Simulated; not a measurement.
All-electron atom: Fr II in [Rn].

All-electron calculation, scalar-relativistic Kohn-Sham, PBE, spin-polarised, spherical densities, finite nucleus; Fermi nuclear charge, rms radius 5.6951 fm. Program: a radial shooting solver on a logarithmic mesh with Libxc functionals.

Energy parts (eV):
| part | energy |
|---|---|
| total | -659828.56 |
| kinetic | 758984.03 |
| electron-nucleus | -1656372.59 |
| Hartree | 249196.45 |
| exchange-correlation | -11636.46 |

Orbitals (lengths in bohr, moments of r in powers of bohr; <r^-3> diverges for s and p1/2):
| orbital | occ. | eigenvalue (eV) | <r^-3> | <r^4> |
|---|---|---|---|---|
| 1s | 2 | -101314.1 | - | 2.625e-07 |
| 2s | 2 | -18540.73 | - | 0.00003691 |
| 2p | 6 | -15681.35 | 37590 | 0.00003194 |
| 3s | 2 | -4577.704 | - | 0.001310 |
| 3p | 6 | -3771.363 | 8921 | 0.001506 |
| 3d | 10 | -3009.222 | 1039 | 0.001158 |
| 4s | 2 | -1111.497 | - | 0.02746 |
| 4p | 6 | -847.4365 | 2270 | 0.03737 |
| 4d | 10 | -560.7334 | 237.7 | 0.04835 |
| 4f | 14 | -249.5246 | 51.09 | 0.06421 |
| 5s | 2 | -226.8456 | - | 0.5596 |
| 5p | 6 | -148.8712 | 484.7 | 0.9428 |
| 5d | 10 | -62.9352 | 38.28 | 2.341 |
| 6s | 2 | -33.6984 | - | 17.76 |
| 6p | 6 | -17.4178 | 61.31 | 49.50 |

The highest occupied level is 6p at -17.418 eV. Summed over all electrons, <r^2> = 65.36 bohr^2, which gives a Langevin (diamagnetic) susceptibility term of -51.8 x 10^-6 cm^3/mol. For comparison, the ionisation energy in NIST's Atomic Spectra Database is 22 eV (semi-empirical). In exact Kohn-Sham theory the highest level is minus the ionisation energy, but local and semilocal functionals leave it too shallow, through self-interaction and a potential that decays too fast; potentials with the right tail come closer. The electron density at the nucleus is 4.459e+06 e/bohr^3 (large components only).

Beside tabulated values, note that scalar-relativistic runs lack spin-orbit coupling.

Timing: the run behind this needed 0.32 s (wall time) on one thread (processor not recorded).
